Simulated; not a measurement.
The numbers below are computed, except where a source is named.
Rn35+, configuration [Kr] 4d10 4f5. Code: a radial shooting solver on a logarithmic mesh with Libxc functionals. Model: scalar-relativistic Kohn-Sham, LDA (Slater exchange, Perdew-Wang correlation), spin-polarised, spherical densities, finite nucleus; open shells are filled with parallel spins first (spin-orbit coupling, left out, can overturn this in heavy ions); Fermi nuclear charge, rms radius 5.6915 fm.

X-ray form factor f0, the Fourier transform of the density (f0(0) = 51):

sin(theta)/lambda (1/angstrom)  f0 (electrons)
0.05                                    50.928
0.1                                     50.713
0.15                                    50.358
0.2                                     49.866
0.25                                    49.246
0.3                                     48.503
0.4                                     46.689
0.5                                     44.510
0.6                                     42.062
0.8                                     36.758
1                                       31.509
1.25                                    25.806
1.5                                     21.458
2                                       16.294

The calculation behind this needed 0.16 s on one thread (processor not recorded).
